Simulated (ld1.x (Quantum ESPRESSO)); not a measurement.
## Building the TM potential for Eu (Z = 63) (PBE, scalar-relativistic).

The input file (ld1.x (Quantum ESPRESSO) 7.5):

```
&input
   title='Eu', zed=63., rel=1, dft='PBE', iswitch=3,
   config='[Xe] 4f7 5d0 6s1.5 6p0',
   nld=4, rlderiv=4.10, eminld=-2.0, emaxld=5.0, deld=0.02
 /
 &inputp
   pseudotype=2, tm=.true., lloc=-1, rcloc=1.35,
   nlcc=.false.,
   file_pseudopw='Eu.UPF', file_wfcaegen='ae.wfc', file_wfcncgen='nc.wfc', file_beta='beta', file_chi='chi'
 /
4
6S  1  0   1.50   0.00  3.65  3.65  0.0
6P  2  1   0.00   0.00  3.80  3.80  0.0
5D  3  2   0.00   0.00  2.35  2.35  0.0
4F  4  3   7.00   0.00  1.45  1.45  0.0
 &test
   configts(1)='4f7 5d0 6s1.5 6p0'
 /
```

Command:

```bash
ld1.x < Eu.in > Eu.out
```

The program printed (shortened: banner, matrices, multipoles, cross overlaps and the repeated all-electron block are left out):

```
Program LD1 v.7.5
     --------------------------- All-electron run ----------------------------

     Eu
     scalar relativistic calculation

     atomic number is 63.00
     dft =PBE   lsd =0 sic =0 latt =0  beta=0.20 tr2=1.0E-14
     Exchange-correlation= PBE
                           (   1   4   3   4   0   0   0)
     mesh =1261 r(mesh) = 100.16965 a.u. xmin = -7.00 dx = 0.01250
     1 Ry =  13.60569312 eV, c = 137.03599908

     n l     nl                  e(Ry)          e(Ha)          e(eV)
     1 0     1S 1( 2.00)     -3555.4538     -1777.7269    -48374.4136
     2 0     2S 1( 2.00)      -584.0278      -292.0139     -7946.1023
     2 1     2P 1( 6.00)      -520.3355      -260.1678     -7079.5257
     3 0     3S 1( 2.00)      -128.6852       -64.3426     -1750.8516
     3 1     3P 1( 6.00)      -108.8671       -54.4336     -1481.2126
     4 0     4S 1( 2.00)       -25.7195       -12.8597      -349.9311
     4 1     4P 1( 6.00)       -19.2019        -9.6009      -261.2549
     3 2     3D 1(10.00)       -82.3873       -41.1937     -1120.9363
     5 0     5S 1( 2.00)        -3.5014        -1.7507       -47.6388
     5 1     5P 1( 6.00)        -1.9656        -0.9828       -26.7437
     4 2     4D 1(10.00)       -10.1255        -5.0627      -137.7641
     4 3     4F 1( 7.00)        -0.4161        -0.2080        -5.6609
     5 2     5D 1( 0.00)        -0.3094        -0.1547        -4.2098
     6 0     6S 1( 1.50)        -0.4406        -0.2203        -5.9949
     6 1     6P 1( 0.00)        -0.2338        -0.1169        -3.1814

     final scf error:  5.2E-15 reached in  30 iterations

     Etot =  -21687.958331 Ry,  -10843.979166 Ha, -295079.705522 eV

     Ekin =   23236.973224 Ry,   11618.486612 Ha,  316155.126790 eV
     Encl =  -52851.833497 Ry,  -26425.916749 Ha, -719085.827551 eV
     Eh   =    8410.767623 Ry,    4205.383812 Ha,  114434.323211 eV
     Exc  =    -483.865681 Ry,    -241.932841 Ha,   -6583.327971 eV

     normalization and overlap integrals

     s(1S/1S) =  1.000000  <r> =   0.0223  <r2> =    0.0007  r(max) =   0.0142
     s(2S/2S) =  1.000000  <r> =   0.0951  <r2> =    0.0107  r(max) =   0.0806
     s(2P/2P) =  1.000000  <r> =   0.0839  <r2> =    0.0086  r(max) =   0.0652
     s(3S/3S) =  1.000000  <r> =   0.2495  <r2> =    0.0711  r(max) =   0.2275
     s(3P/3P) =  1.000000  <r> =   0.2480  <r2> =    0.0713  r(max) =   0.2247
     s(4S/4S) =  1.000000  <r> =   0.5660  <r2> =    0.3616  r(max) =   0.5256
     s(4P/4P) =  1.000000  <r> =   0.5994  <r2> =    0.4086  r(max) =   0.5526
     s(3D/3D) =  1.000000  <r> =   0.2259  <r2> =    0.0600  r(max) =   0.1839
     s(5S/5S) =  1.000000  <r> =   1.3808  <r2> =    2.1466  r(max) =   1.2298
     s(5P/5P) =  1.000000  <r> =   1.6286  <r2> =    3.0195  r(max) =   1.4111
     s(4D/4D) =  1.000000  <r> =   0.6542  <r2> =    0.4967  r(max) =   0.5737
     s(4F/4F) =  1.000000  <r> =   0.9727  <r2> =    1.3202  r(max) =   0.5956
     s(5D/5D) =  1.000000  <r> =   3.0332  <r2> =   11.2886  r(max) =   2.1051
     s(6S/6S) =  1.000000  <r> =   4.0447  <r2> =   18.4806  r(max) =   3.5144
     s(6P/6P) =  1.000000  <r> =   5.3654  <r2> =   32.6167  r(max) =   4.5693

     ------------------------ End of All-electron run ------------------------

     --------------------- Generating NC pseudopotential ---------------------

      Generating local potential from pseudized AE potential:
      Matching radius rcloc =   1.3500

      Local pseudo, rcloc= 1.359 Estimated cut-off energy=    13.35 Ry

      Wfc   6S  rcut= 3.695  Using Troullier-Martins method

      Wfc   6P  rcut= 3.788  Using Troullier-Martins method

      Wfc   5D  rcut= 2.356  Using Troullier-Martins method

      Wfc   4F  rcut= 1.465  Using Troullier-Martins method

     ------------------- End of pseudopotential generation -------------------

     Computing logarithmic derivative in   4.10882
     Computing logarithmic derivative in   4.10882
     Computing the partial wave expansion
     R is outside the sphere for l=    0 j= 0.00
     R is outside the sphere for l=    1 j= 0.00
     R is outside the sphere for l=    2 j= 0.00
     R is outside the sphere for l=    3 j= 0.00

     ---------------------- Testing the pseudopotential ----------------------

     Eu
     scalar relativistic calculation

     atomic number is 63.00   valence charge is  9.00
     dft =PBE   lsd =0 sic =0 latt =0  beta=0.20 tr2=1.0E-14
     mesh =1261 r(mesh) = 100.16965 xmin = -7.00 dx = 0.01250

     n l     nl             e AE (Ry)        e PS (Ry)    De AE-PS (Ry)
     4 3     4F   1( 7.00)       -0.41607       -0.41606       -0.00000
     3 2     5D   1( 0.00)       -0.30942       -0.30941       -0.00000
     1 0     6S   1( 1.50)       -0.44062       -0.44062        0.00000
     2 1     6P   1( 0.00)       -0.23383       -0.23383       -0.00000

     eps = 4.9E-15  iter = 20

     Etot =  -21687.958331 Ry,  -10843.979166 Ha, -295079.705522 eV
     Etotps =   -51.872642 Ry,     -25.936321 Ha,    -705.763254 eV

     Ekin =     168.357028 Ry,      84.178514 Ha,    2290.614063 eV
     Encl =    -188.682454 Ry,     -94.341227 Ha,   -2567.155567 eV
     Ehrt =      51.316980 Ry,      25.658490 Ha,     698.203079 eV
     Ecxc =     -10.440329 Ry,      -5.220164 Ha,    -142.047909 eV
     Epseu=     -72.423868 Ry,     -36.211934 Ha,    -985.376921 eV

     ---------------------- End of pseudopotential test ----------------------
```

Note: ghost states, extra bound levels that the all-electron valence spectrum of the same l lacks: s at -194.1 eV, p at -92.2 eV, s at -11.9 eV. A true bound ghost makes a file unfit for plane-wave use.

Generation and configuration tests took about 4.1 s on one core of a shared server CPU.

Transferability test of the new file with ld1.x, input:

```
&input
   title='Eu', zed=63., rel=1, dft='PBE', iswitch=2,
   config='[Xe] 4f7 5d0 6s1.5 6p0'
 /
 &test
   file_pseudo='Eu.UPF', nconf=8,
   configts(1)='4f7 5d0 6s1.5 6p0',
   configts(2)='4f7 5d0 6s2 6p0',
   configts(3)='4f7 5d0 6s1 6p0',
   configts(4)='4f7 5d0 6s0 6p0',
   configts(5)='4f6 5d1 6s1 6p0',
   configts(6)='4f8 5d0 6s0 6p0',
   configts(7)='4f7 5d1 6s1 6p0',
   configts(8)='4f6 5d0 6s2 6p0'
 /
```

```bash
ld1.x < Eu.test.in > Eu.test.out
```

Pseudopotential blocks of its output, shortened (energy terms left out; the distinct warnings before each block abridged to one line each):

```
     ---------------------- Testing the pseudopotential ----------------------

     n l     nl             e AE (Ry)        e PS (Ry)    De AE-PS (Ry)
     4 3     4F   1( 7.00)       -0.41607       -0.41606       -0.00000
     3 2     5D   1( 0.00)       -0.30942       -0.30941       -0.00000
     1 0     6S   1( 1.50)       -0.44062       -0.44062        0.00000
     2 1     6P   1( 0.00)       -0.23383       -0.23383       -0.00000

     eps = 5.3E-15  iter = 18

     Etot =  -21687.958331 Ry,  -10843.979166 Ha, -295079.705522 eV
     Etotps =   -51.872642 Ry,     -25.936321 Ha,    -705.763255 eV

     ---------------------- End of pseudopotential test ----------------------

          Warning: convergence not achieved
     Warning: n=1, l=0 expected 0 nodes, found 1
     ---------------------- Testing the pseudopotential ----------------------

     n l     nl             e AE (Ry)        e PS (Ry)    De AE-PS (Ry)
     4 3     4F   1( 7.00)       -0.19965       -0.27085        0.07119  !
     3 2     5D   1( 0.00)       -0.11443       -0.14875        0.03433  !
     1 0     6S   1( 2.00)       -0.26626       -0.32614        0.05988  !
     2 1     6P   1( 0.00)       -0.08792       -0.11429        0.02637  !

     eps = 4.8E+00  iter =201

     Etot =  -21688.134426 Ry,  -10844.067213 Ha, -295082.101416 eV
     Etotps =   -52.839295 Ry,     -26.419648 Ha,    -718.915233 eV
     dEtot_ae =      -0.176095 Ry
     dEtot_ps =      -0.966653 Ry,   Delta E=       0.790558 Ry

     ---------------------- End of pseudopotential test ----------------------

          Warning: n=2, l=1 expected 0 nodes, found 1
     ---------------------- Testing the pseudopotential ----------------------

     n l     nl             e AE (Ry)        e PS (Ry)    De AE-PS (Ry)
     4 3     4F   1( 7.00)       -0.65419       -0.65595        0.00176
     3 2     5D   1( 0.00)       -0.52385       -0.52290       -0.00094
     1 0     6S   1( 1.00)       -0.62670       -0.62361       -0.00309
     2 1     6P   1( 0.00)       -0.39243       -0.39243        0.00000

     eps = 3.4E-15  iter = 31

     Etot =  -21687.692061 Ry,  -10843.846031 Ha, -295076.082731 eV
     Etotps =   -51.606761 Ry,     -25.803380 Ha,    -702.145752 eV
     dEtot_ae =       0.266270 Ry
     dEtot_ps =       0.265882 Ry,   Delta E=       0.000389 Ry

     ---------------------- End of pseudopotential test ----------------------

          ---------------------- Testing the pseudopotential ----------------------

     n l     nl             e AE (Ry)        e PS (Ry)    De AE-PS (Ry)
     4 3     4F   1( 7.00)       -1.18690       -1.17703       -0.00987  !
     3 2     5D   1( 0.00)       -1.00115       -0.97680       -0.02435  !
     1 0     6S   1( 0.00)       -1.02646       -0.98046       -0.04600  !
     2 1     6P   1( 0.00)       -0.72712       -0.92530        0.19818  !

     eps = 2.7E-15  iter =  7

     Etot =  -21686.866256 Ry,  -10843.433128 Ha, -295064.847080 eV
     Etotps =   -50.800955 Ry,     -25.400477 Ha,    -691.182201 eV
     dEtot_ae =       1.092075 Ry
     dEtot_ps =       1.071688 Ry,   Delta E=       0.020388 Ry

     ---------------------- End of pseudopotential test ----------------------

          ---------------------- Testing the pseudopotential ----------------------

     n l     nl             e AE (Ry)        e PS (Ry)    De AE-PS (Ry)
     4 3     4F   1( 6.00)       -1.07549       -1.18846        0.11298  !
     3 2     5D   1( 1.00)       -0.62180       -0.66068        0.03888  !
     1 0     6S   1( 1.00)       -0.67229       -0.67042       -0.00187
     2 1     6P   1( 0.00)       -0.41826       -0.41826        0.00000

     eps = 5.6E-15  iter = 28

     Etot =  -21687.403565 Ry,  -10843.701782 Ha, -295072.157539 eV
     Etotps =   -51.284053 Ry,     -25.642027 Ha,    -697.755091 eV
     dEtot_ae =       0.554767 Ry
     dEtot_ps =       0.588589 Ry,   Delta E=      -0.033823 Ry

     ---------------------- End of pseudopotential test ----------------------

          Warning: n=4, l=3 expected 0 nodes, found 1
     ---------------------- Testing the pseudopotential ----------------------

     n l     nl             e AE (Ry)        e PS (Ry)    De AE-PS (Ry)
     4 3     4F   1( 8.00)       -0.25317       -0.22082       -0.03234  !
     3 2     5D   1( 0.00)       -0.37376       -0.36688       -0.00688  !
     1 0     6S   1( 0.00)       -0.53185       -0.53185        0.00000
     2 1     6P   1( 0.00)       -0.32737       -0.32690       -0.00047

     eps = 7.0E-15  iter = 27

     Etot =  -21687.550412 Ry,  -10843.775206 Ha, -295074.155500 eV
     Etotps =   -51.443587 Ry,     -25.721793 Ha,    -699.925655 eV
     dEtot_ae =       0.407919 Ry
     dEtot_ps =       0.429056 Ry,   Delta E=      -0.021137 Ry

     ---------------------- End of pseudopotential test ----------------------

          Warning: convergence not achieved
     ---------------------- Testing the pseudopotential ----------------------

     n l     nl             e AE (Ry)        e PS (Ry)    De AE-PS (Ry)
     4 3     4F   1( 7.00)       -0.13039       -0.43771        0.30732  !
     3 2     5D   1( 1.00)       -0.07829       -0.37383        0.29555  !
     1 0     6S   1( 1.00)       -0.24265       -0.50098        0.25832  !
     2 1     6P   1( 0.00)       -0.07912       -0.07912        0.00000

     eps = 1.6E+00  iter =201

     Etot =  -21687.975562 Ry,  -10843.987781 Ha, -295079.939950 eV
     Etotps =   -55.845465 Ry,     -27.922732 Ha,    -759.816253 eV
     dEtot_ae =      -0.017230 Ry
     dEtot_ps =      -3.972822 Ry,   Delta E=       3.955592 Ry

     ---------------------- End of pseudopotential test ----------------------

          ---------------------- Testing the pseudopotential ----------------------

     n l     nl             e AE (Ry)        e PS (Ry)    De AE-PS (Ry)
     4 3     4F   1( 6.00)       -1.24631       -1.42244        0.17613  !
     3 2     5D   1( 0.00)       -0.73132       -0.77866        0.04734  !
     1 0     6S   1( 2.00)       -0.74056       -0.74573        0.00517  !
     2 1     6P   1( 0.00)       -0.46603       -0.46603        0.00000

     eps = 7.3E-15  iter = 33

     Etot =  -21687.433824 Ry,  -10843.716912 Ha, -295072.569238 eV
     Etotps =   -51.273509 Ry,     -25.636754 Ha,    -697.611625 eV
     dEtot_ae =       0.524507 Ry
     dEtot_ps =       0.599134 Ry,   Delta E=      -0.074627 Ry

     ---------------------- End of pseudopotential test ----------------------
```
